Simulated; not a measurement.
Valence configurations of Cm3+ (all share [Rn]). Method: Dirac Kohn-Sham, BLYP, spin-unpolarised, spherical densities, point nucleus; open shells fill j = l - 1/2 first; computed with a radial shooting solver on a logarithmic mesh with Libxc functionals. Energies are relative to 5f7; eigenvalues in eV.

valence          E (eV)  e(5f5/2)  e(5f7/2)  e(6d3/2)  e(7p1/2)  e(7s1/2)
5f7               0.000   -30.705   -29.295         -         -         -
5f6.5 6d0.5       3.138   -32.681   -31.229   -24.341         -         -
5f6.5 7p0.5       5.953   -34.126   -32.667         -   -19.546         -
5f6 7s1           7.879   -36.774         -         -         -   -25.243
5f5 6d2          17.960   -39.007         -   -26.504         -         -
5f5 6d1 7s1      19.629   -41.154         -   -27.945         -   -26.027
5f5 7s2          21.801   -43.361         -         -         -   -26.980
5f5 7s1 7p1      27.439   -44.222         -         -   -21.799   -27.468
5f4.5 6d0.5 7s2  29.156   -45.638         -   -30.165         -   -27.351
5f3 6d2 7s2      55.898   -52.625         -   -32.397         -   -28.386

NIST lists [Rn] 5f7 as the ground configuration; this level of theory agrees among the configurations tried. The energies are those of spherical spin-averaged densities, not of single terms.

Run times: 10 timed runs behind this took 0.24 to 0.26 s of wall time each (median 0.25 s), on one thread (processor not recorded).
